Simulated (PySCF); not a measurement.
Al2(mu-Br)2(H)4 (Al2Br2H4), SMILES [Br][AlH2].[Br][AlH2] (of the two monomers; the molecule is their bridged dimer), neutral, multiplicity 1.

Geometry: PBE0-D3(BJ)/def2-SVP. The isomer is the one that the SMILES or the coordinates give; other isomers of the formula were not compared.

Calculation: TDDFT-CAM-B3LYP/def2-SVPD (PySCF).

Vertical excitations. Gas-phase values at a fixed geometry. State labels are in the subgroup C2v.

Computed UV-visible absorptions:
```json
[
 {"state": "S1", "symmetry": "B2", "energy (eV)": "6.26", "λ (nm)": "198", "f": "0.000", "main pairs": "HOMO→LUMO 90 %"},
 {"state": "S2", "symmetry": "B1", "energy (eV)": "6.72", "λ (nm)": "184", "f": "0.000", "main pairs": "HOMO→LUMO+1 87 %"},
 {"state": "S3", "symmetry": "A2", "energy (eV)": "6.86", "λ (nm)": "181", "f": "0.000", "main pairs": "HOMO−1→LUMO 74 %, HOMO→LUMO+5 20 %"},
 {"state": "S4", "symmetry": "A1", "energy (eV)": "7.09", "λ (nm)": "175", "f": "0.011", "main pairs": "HOMO→LUMO+2 57 %, HOMO−1→LUMO+1 16 %, HOMO→LUMO+3 10 %"},
 {"state": "S5", "symmetry": "A2", "energy (eV)": "7.22", "λ (nm)": "172", "f": "0.000", "main pairs": "HOMO−2→LUMO 93 %"},
 {"state": "S6", "symmetry": "A1", "energy (eV)": "7.41", "λ (nm)": "167", "f": "0.021", "main pairs": "HOMO−3→LUMO 82 %"},
 {"state": "S7", "symmetry": "A2", "energy (eV)": "7.58", "λ (nm)": "164", "f": "0.000", "main pairs": "HOMO−3→LUMO+1 85 %"},
 {"state": "S8", "symmetry": "A1", "energy (eV)": "7.66", "λ (nm)": "162", "f": "0.115", "main pairs": "HOMO−1→LUMO+1 50 %, HOMO→LUMO+2 27 %, HOMO→LUMO+3 15 %"},
 {"state": "S9", "symmetry": "A1", "energy (eV)": "7.85", "λ (nm)": "158", "f": "0.000", "main pairs": "HOMO−4→LUMO 96 %"},
 {"state": "S10", "symmetry": "A1", "energy (eV)": "7.90", "λ (nm)": "157", "f": "0.000", "main pairs": "HOMO−2→LUMO+1 91 %"},
 {"state": "T1", "symmetry": "B2", "energy (eV)": "5.94", "λ (nm)": "209", "f": "0", "main pairs": "HOMO→LUMO 83 %"},
 {"state": "T2", "symmetry": "A2", "energy (eV)": "6.36", "λ (nm)": "195", "f": "0", "main pairs": "HOMO−1→LUMO 67 %, HOMO→LUMO+5 21 %"},
 {"state": "T3", "symmetry": "B1", "energy (eV)": "6.44", "λ (nm)": "193", "f": "0", "main pairs": "HOMO→LUMO+1 80 %"},
 {"state": "T4", "symmetry": "A1", "energy (eV)": "6.71", "λ (nm)": "185", "f": "0", "main pairs": "HOMO→LUMO+2 39 %, HOMO−1→LUMO+1 29 %, HOMO→LUMO+3 16 %"}
]
```
Triplets are in the Tamm–Dancoff approximation, which puts them higher than full response would, so one can lie above its singlet here.
